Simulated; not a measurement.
CF$_{3}$, charge +1, singlet, at a GFN2-xTB geometry (a state made from the parent by changing its charge).

Here is a job for the program.
Input:
```yaml
crystal:
  periodic: [false, false, false]
  atoms:
    - {symbol: F, position_ang: [-0.61536244, 1.07317178, 0.02043593]}
    - {symbol: C, position_ang: [-0.00000000, 0.00000000, -0.00000000]}
    - {symbol: F, position_ang: [-0.62174530, -1.06898190, -0.03868762]}
    - {symbol: F, position_ang: [1.23710774, -0.00418989, 0.01825170]}
basis:
  gaussian:
    orbitals: 6-31G
total_charge: 1
magnetization: {spin_polarized: false}
correlation: {method: sc_nevpt2, electrons: all, active_space: {window: {electrons: 2, orbitals: 3}}}
```

### Question
What does this run give for the number of basis functions, total energy?

### Answer

```yaml
number_of_basis_functions: 36
total_energy: -336.086641 Ha
```
